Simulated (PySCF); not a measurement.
# NMR parameters of (H2Ga-mu-CCH)2

(H2Ga-mu-CCH)2, C4H6Ga2.

Geometry:
```tsv
atom	x (Å)	y (Å)	z (Å)
Ga1	-1.054	-0.063	-0.913
H2	-1.774	1.299	-1.153
H3	-1.295	-1.472	-1.535
C4	1.021	0.327	-1.131
C5	1.729	0.566	-2.105
Ga6	1.102	0.059	0.947
H7	1.346	1.465	1.577
H8	1.838	-1.294	1.196
C9	-0.960	-0.334	1.175
C10	-1.746	-0.594	2.080
H11	2.346	0.780	-2.962
H12	-2.437	-0.822	2.875
```

GIAO calculations in PySCF 2.14.0 with density-fitted response routines on the PBE0-D3(BJ)/def2-SVP structure: isolated species, non-relativistic, equivalent atoms averaged; basis pcSseg-1 (pcSseg-2 on Ga).

(1) Give the isotropic shieldings (ppm) with B3LYP, PBE, PBE0.

(2) And the chemical shifts, against references computed in the same way?

(3) Which part of the shielding of Ga1/Ga6 depends on the functional?

(4) What couplings does PBE/pcJ-1 (pcSseg-1 on Ga) (without the spin–dipole term) give?

Answers

(1) 
```tsv
atoms	environment	B3LYP	PBE	PBE0
Ga1/Ga6	Ga bonded to 2 C, 2 H	1552	1512	1576
C5/C10	carbon bonded to C, H	44.9	49.3	47.7
C4/C9	carbon bonded to C, 2 Ga	92.5	95.0	97.2
H2/H3/H7/H8	hydrogen on a Ga bonded to 2 C	26.38	25.97	26.27
H11/H12	hydrogen on a carbon bonded to C	28.57	28.44	28.38
HOMO–LUMO gap (eV)	–	5.78	4.17	6.22
```

(2) 
```
      atoms       nucleus, reference  B3LYP    PBE   PBE0
    Ga1/Ga6  $^{71}$Ga, [Ga(H2O)6]3+    247    236    241
     C5/C10            $^{13}$C, TMS  134.3  130.7  136.7
      C4/C9            $^{13}$C, TMS   86.8   85.1   87.2
H2/H3/H7/H8             $^{1}$H, TMS   5.00   5.23   5.00
    H11/H12             $^{1}$H, TMS   2.82   2.76   2.89
```

(3) Diamagnetic: B3LYP 2638, PBE 2639, PBE0 2639 ppm; paramagnetic: B3LYP -1087, PBE -1128, PBE0 -1063 ppm. The diamagnetic part, set mainly by inner electrons, hardly moves; the paramagnetic part goes with low-lying magnetically allowed excitations and carries the spread.

(4) $^{1}J$(C5,H11) = 234.9, $^{1}J$(C4,C5) = 115.2, $^{2}J$(H2,H3) = 48.0, $^{2}J$(C4,H11) = 36.3, $^{2}J$(C4,C9) = 18.0, $^{2}J$(H2,C4) = 3.9, $^{3}J$(C4,C10) = 9.2 Hz (averaged over equivalent pairs; isotopes $^{13}$C, $^{1}$H).

Relativistic effects, spin–orbit coupling among them, are left out; they matter for Ga and for the light atoms bonded to it.

Wall time of the runs with 12 atoms in the input: B3LYP/pcSseg-1 Ga:pcSseg-2 NMR shielding, 41 s; PBE/pcJ-1 Ga:pcSseg-1 indirect spin-spin coupling, 46 s; PBE/pcSseg-1 Ga:pcSseg-2 NMR shielding, 53 s; PBE0/pcSseg-1 Ga:pcSseg-2 NMR shielding, 62 s. They ran on one thread of Arm Neoverse V1. Each time covers all that its run computed. The hosts were shared, so the times are rough.
